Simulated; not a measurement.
C2H6F2Si, SMILES F[C@@H]([SiH2]F)C.

Coordinates come from a ωB97X-D3(BJ)/def2-SVP optimisation. The structure was generated by enumeration; whether it is a known compound was not checked. Other conformers were not sampled.

Two levels are set side by side: PBE/def2-TZVPD and PBE0/def2-TZVPD. Energy differences of separate SCF runs at the same geometry; the states with an electron removed or added have multiplicity 2 and 2. Differences are taken from unrounded values.

```tsv
quantity	PBE0
vertical ionisation energy (eV)	10.71
vertical singlet–triplet gap (eV)	6.67
```

### Question
What does PBE give, and how far is it from PBE0? (The exact figures need the calculation; the answer reports its results.)

### Answer

| quantity | PBE | PBE minus PBE0 |
|---|---|---|
| vertical ionisation energy (eV) | 10.29 | -0.42 |
| vertical singlet–triplet gap (eV) | 6.12 | -0.55 |
